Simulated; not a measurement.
Question: Charge is removed step by step from the 7s down level of Fm, starting from [Rn] 5f12 7s(up 1, down 1). Method: scalar-relativistic Kohn-Sham, PBE, spin-polarised, spherical densities, finite nucleus; open shells are filled with parallel spins first (spin-orbit coupling, left out, can overturn this in heavy ions); Fermi nuclear charge, rms radius 5.89 fm (estimated from 0.836 A^(1/3) + 0.57 fm); computed with a radial shooting solver on a logarithmic mesh with Libxc functionals. At the starting occupation the eigenvalue is -3.994 eV. Estimate the energy to remove one whole electron from this level, the eigenvalue at the end, and how far E(n) bends from a straight line.

Answer: Delta-SCF 6.479 eV; final eigenvalue -8.977 eV; the deviation from the straight line is -0.635 eV at 0.5 electron removed, the largest on the grid computed. Slater's transition state (half an electron removed) gives 6.460 eV. Integrating minus the eigenvalue over the occupation (Janak's theorem) gives 6.479 eV. In this scalar-relativistic scheme the density is built from large components alone, so the theorem holds only approximately. The mean slope of the eigenvalue, de/dn, is 4.98 eV per electron. Ionisation energy of Fm in the NIST Atomic Spectra Database: 6.5 eV (semi-empirical).

Cost: 5 timed runs behind this took 0.46 to 0.49 s of wall time each (median 0.48 s), on one thread (processor not recorded).
